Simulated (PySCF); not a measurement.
# Excitation energies in several basis sets

Compound: benzylamine, C₇H₉N.
SMILES: `NCc1ccccc1`

TDDFT with PBE0 (PySCF), vertical singlets, core orbitals frozen in the response, spherical d and f functions. One conformer (not necessarily the lowest) at the PBE0-D3(BJ)/def2-SVP geometry, without solvent, vibrations or thermal averaging.

```csv
basis,functions,diffuse,S1 (eV),S2 (eV),S3 (eV),S4 (eV),S5 (eV),LUMO (eV),α (au)
6-31G*,130,no,5.40,5.65,5.93,6.35,7.27,0.11,73.9
def2-SVP,157,no,5.30,5.50,5.79,6.27,7.10,-0.18,77.8
6-31+G*,162,yes,5.29,5.51,5.84,5.98,6.16,-0.32,87.5
def2-SVPD,232,yes,5.28,5.56,5.82,6.17,6.44,-0.37,89.8
aug-cc-pVDZ,265,yes,5.25,5.48,5.75,5.80,6.09,-0.39,92.9
```

Problem. Compare the sets with the largest diffuse one.

Solution. States are compared by their number. Against the largest diffuse basis here (aug-cc-pVDZ, itself not a converged limit), sets without diffuse functions differ by up to 0.15 eV in S1 and 1.18 eV in S5; the smaller diffuse sets differ by up to 0.04 and 0.35 eV. State by state, the largest deviation of a set without diffuse functions is S1 0.15, S2 0.17, S3 0.19, S4 0.55, S5 1.18 eV. The same number needn't mean the same state in each row. Against aug-cc-pVDZ the polarisability deviates by -20% in 6-31G*, -16% in def2-SVP, -6% in 6-31+G*, -3% in def2-SVPD. A single + in a Pople set puts diffuse functions on heavy atoms only.

Wall time of the runs with 17 atoms in the input: TDDFT PBE0/6-31G*, 19 s; TDDFT PBE0/def2-SVP, 23 s; TDDFT PBE0/6-31+G*, 25 s; TDDFT PBE0/aug-cc-pVDZ, 52 s; TDDFT PBE0/def2-SVPD, 4.6 min. They ran on one thread of Arm Neoverse V2 (where recorded). This isn't a like-for-like benchmark. Some hosts were shared with other jobs, which can slow a run.
